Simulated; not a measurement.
CH₆BNSi, 10 atoms. Total charge 0; spin multiplicity 1. The bonds changed during the relaxation, so this is another structure than the one it started from. All runs use 2 threads of an AMD EPYC 7B13 on a shared host. Correlated methods freeze the cores.

How many basis functions does each run have, and how long does it take? RKS PBE0-D4/def2-TZVP relaxation (8 steps); RKS PBE-QIDH (frozen core)/def2-TZVPP energy; RKS ωB97M-V/def2-QZVPP energy; RKS PBE0-D4/def2-TZVP frequencies; RHF-CCSD(T)/def2-TZVPP energy; RKS PBE-D4/def2-TZVPP energy and forces; RKS ωB97X-V/def2-TZVPP energy; RHF-CCSD(T)/def2-SVP energy; RHF-MP2/def2-QZVPP energy; RKS revPBE-D4/def2-TZVPP energy; RKS PBE0-D4/def2-QZVPP energy; RKS PBE0-D4/def2-SVP energy. (Best estimate.)

The program gave: Other jobs shared the machine, so times are rough.

```json
{"level": "RKS PBE0-D4/def2-SVP", "job": "energy", "functions": "90", "wall time": "1 s", "peak host memory (GiB)": "0.18"}
{"level": "RKS revPBE-D4/def2-TZVPP", "job": "energy", "functions": "219", "wall time": "2.1 s", "peak host memory (GiB)": "0.26"}
{"level": "RKS PBE-D4/def2-TZVPP", "job": "energy and forces", "functions": "219", "wall time": "2.6 s", "peak host memory (GiB)": "0.26"}
{"level": "RHF-CCSD(T)/def2-SVP", "job": "energy", "functions": "90", "wall time": "2.8 s", "peak host memory (GiB)": "0.32"}
{"level": "RKS PBE-QIDH (frozen core)/def2-TZVPP", "job": "energy", "functions": "219", "wall time": "5.5 s", "peak host memory (GiB)": "0.52"}
{"level": "RKS ωB97X-V/def2-TZVPP", "job": "energy", "functions": "219", "wall time": "7.5 s", "peak host memory (GiB)": "0.54"}
{"level": "RKS PBE0-D4/def2-QZVPP", "job": "energy", "functions": "421", "wall time": "9 s", "peak host memory (GiB)": "1.1"}
{"level": "RKS ωB97M-V/def2-QZVPP", "job": "energy", "functions": "421", "wall time": "19 s", "peak host memory (GiB)": "1.4"}
{"level": "RHF-MP2/def2-QZVPP", "job": "energy", "functions": "421", "wall time": "24 s", "peak host memory (GiB)": "2.3"}
{"level": "RKS PBE0-D4/def2-TZVP", "job": "relaxation (8 steps)", "functions": "166", "wall time": "26 s", "peak host memory (GiB)": "0.38"}
{"level": "RHF-CCSD(T)/def2-TZVPP", "job": "energy", "functions": "219", "wall time": "61 s", "peak host memory (GiB)": "3.3"}
{"level": "RKS PBE0-D4/def2-TZVP", "job": "frequencies", "functions": "166", "wall time": "110 s", "peak host memory (GiB)": "0.38"}
```
